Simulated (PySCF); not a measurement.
C₂H₈AlNO.
Geometry (PBE0-D3(BJ)/def2-SVP, Å), atoms numbered from 1 in this order:
```
atom  x, y, z in Å
C1    -2.640   -0.375   -0.480
N2    -1.199   -0.445   -0.484
Al3   -0.066    0.567    0.432
O4     1.578    0.299    0.268
C5     2.940    0.148    0.210
H6    -2.979    0.435    0.186
H7    -3.064   -0.160   -1.479
H8    -3.118   -1.304   -0.117
H9    -0.849   -1.181   -1.089
H10   -0.637    1.695    1.378
H11    3.467    1.114    0.324
H12    3.261   -0.290   -0.754
H13    3.309   -0.521    1.011
```

Jobs on this species (13 atoms, 48 electrons) with PySCF (density fitting). Hardware of each: an Arm Neoverse V2 with one thread, no GPU, on a shared host. The host was shared with other jobs, so the times are rough. Peak memory is the resident size of the whole Python process, interpreter and libraries included.

Problem. Rank these jobs by wall time, shortest first.
A. PBE0-D3(BJ)/def2-SVP, grid level 1; geometry optimisation from a GFN2-xTB start shaken at random; 114 basis functions
B. B97-D/pcSseg-2; shieldings; 299 basis functions
C. PBE0/6-31G*; shieldings, charges and field gradients; 90 basis functions

Solution. C (5.3 s), A (18 s), B (40 s).

All jobs:

```json
{"level and settings": "PBE0/pcSseg-0", "work": "shieldings, charges and field gradients", "basis functions": "65", "SCF cycles": "11", "wall time": "3.6 s", "peak memory": "0.58 GiB"}
{"level and settings": "PBE0/6-31G*", "work": "shieldings, charges and field gradients", "basis functions": "90", "SCF cycles": "13", "wall time": "5.3 s", "peak memory": "0.49 GiB"}
{"level and settings": "PBE0/cc-pVDZ", "work": "shieldings, charges and field gradients", "basis functions": "114", "SCF cycles": "13", "wall time": "6.7 s", "peak memory": "0.61 GiB"}
{"level and settings": "HF/pcSseg-2", "work": "shieldings", "basis functions": "299", "SCF cycles": "10", "wall time": "16 s", "peak memory": "1.1 GiB"}
{"level and settings": "PBE0-D3(BJ)/def2-SVP, grid level 1", "work": "geometry optimisation from a GFN2-xTB start shaken at random", "basis functions": "114", "SCF cycles": "35", "wall time": "18 s", "peak memory": "0.46 GiB"}
{"level and settings": "PBE0/IGLO-III", "work": "shieldings, charges and field gradients", "basis functions": "264", "SCF cycles": "14", "wall time": "21 s", "peak memory": "1.0 GiB"}
{"level and settings": "PBE0/cc-pVTZ", "work": "shieldings, charges and field gradients", "basis functions": "266", "SCF cycles": "13", "wall time": "22 s", "peak memory": "1.0 GiB"}
{"level and settings": "OPBE/pcSseg-2", "work": "shieldings", "basis functions": "299", "SCF cycles": "16", "wall time": "39 s", "peak memory": "0.94 GiB"}
{"level and settings": "B97-D/pcSseg-2", "work": "shieldings", "basis functions": "299", "SCF cycles": "16", "wall time": "40 s", "peak memory": "0.94 GiB"}
```

Problem. What do all jobs in the table cost together?

Solution. About 2.9 min; the longest takes about 23 % of that, and about 11 times as long as the shortest.
